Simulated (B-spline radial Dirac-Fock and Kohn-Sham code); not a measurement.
No⁷⁺: M5-N45N45 lines in intermediate coupling

System: No⁷⁺, 1s2 2s2 2p6 3s2 3p6 3d10 4s2 4p6 4d10 4f14 5s2 5p6 5d10 5f9 6s2 6p6.

The run's input, task.json:

```json
{"items": [{
  "Z": 102,
  "q": 7,
  "cfg": [[1, 0, 2], [2, 0, 2], [2, 1, 6], [3, 0, 2], [3, 1, 6], [3, 2, 10], [4, 0, 2], [4, 1, 6], [4, 2, 10], [4, 3, 14], [5, 0, 2], [5, 1, 6], [5, 2, 10], [5, 3, 9], [6, 0, 2], [6, 1, 6]],
  "A": 259,
  "rrms": 5.8989,
  "do": ["binding", "quiet", "double"]
}]}
```

Launch: `python xray_run.py task.json out`

Model: Dirac-Fock (average of configuration) total-energy differences with a finite nucleus, the Breit interaction including its frequency dependence, and self-energy and vacuum-polarisation corrections. Program: a B-spline atomic structure program. The two-hole levels come from diagonalising the Coulomb interaction among the jj configurations; intensities are independent-particle Coulomb rates. Kinetic energies are from the vacuum level. Correlation energy is missing from these numbers. Open outer shells are spectators and are not coupled to the holes.

```csv
kinetic energy (eV),J,leading jj holes (weight),leading LS term (weight),intensity (%)
2260.6,0,N4N4 (1.00),³P0 (0.54),0.2
2274.3,2,N4N4 (1.00),³F2 (0.63),0.5
2342.9,4,N4N5 (1.00),¹G4 (0.84),21.4
2343.8,1,N4N5 (1.00),³P1 (1.00),6.4
2346.1,2,N4N5 (1.00),³P2 (0.51),10.0
2351.6,3,N4N5 (1.00),³F3 (1.00),10.4
2407.9,0,N5N5 (1.00),¹S0 (0.54),5.6
2419.5,2,N5N5 (1.00),¹D2 (0.48),18.9
2424.4,4,N5N5 (1.00),³F4 (0.84),26.7
```

The strongest line, by its leading LS label ³F4, lies at 2424.4 eV. The mean weight of the leading component is 1.00 in jj and 0.71 in LS coupling, so jj labels describe these levels better.

Run: 88 s of CPU time on 1 thread of Neoverse-N1 (shared host), peak memory 0.62 GiB.

Values without a named source are computed, but for edge energies of neutral atoms, which are taken from tables.
